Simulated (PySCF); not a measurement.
Isomers of C9H17NSi. Level of theory: PBE0-D3(BJ)/def2-SVP geometry optimisation, gas phase (PySCF 2.14.0). One conformer each; no zero-point energy, no entropy. No frequencies were run at this level. Point groups hold within 0.08 Å.

Question: Order them by energy at this level, lowest first, and give relative energies in kJ/mol.
A. Si(vinyl)3(NMeEt) (`C=C[Si](C=C)(C=C)N(C)CC`)
B. Si(vinyl)3(NHiPr) (`C=C[Si](C=C)(C=C)NC(C)C`)

Answer: B (0.0), A (19.7).

| SMILES | E (Eh) | E rel (kJ/mol) | dipole (D) | point group | A, B, C (MHz) |
| --- | --- | --- | --- | --- | --- |
| C=C[Si](C=C)(C=C)NC(C)C | -696.41919 | 0.0 | 0.56 | C1 | 1196, 685.9, 571.1 |
| C=C[Si](C=C)(C=C)N(C)CC | -696.41168 | 19.7 | 0.12 | C1 | 1074, 708.8, 658.1 |

Question: How do the relative energies change in single points at B3LYP/pcSseg-1 (no added dispersion term) on the same geometries?

Answer: 
```json
{"SMILES": "C=C[Si](C=C)(C=C)NC(C)C", "PBE0-D3(BJ)/def2-SVP (kJ/mol)": "0.0", "B3LYP/pcSseg-1 (kJ/mol)": "0.0", "shift": "0.0"}
{"SMILES": "C=C[Si](C=C)(C=C)N(C)CC", "PBE0-D3(BJ)/def2-SVP (kJ/mol)": "19.7", "B3LYP/pcSseg-1 (kJ/mol)": "20.0", "shift": "+0.3"}
```

Each column counts from its own lowest isomer. The order is unchanged; the largest shift is 0.3 kJ/mol.

Wall time of the runs with 28 atoms in the input: B3LYP/pcSseg-1 NMR shielding (2 runs), 24 to 30 s each; PBE0-D3(BJ)/def2-SVP geometry optimisation (2 runs), 2.1 to 2.9 min each. They ran on 2 threads of AMD EPYC 9R45. This isn't a like-for-like benchmark. The hosts were shared with other jobs.
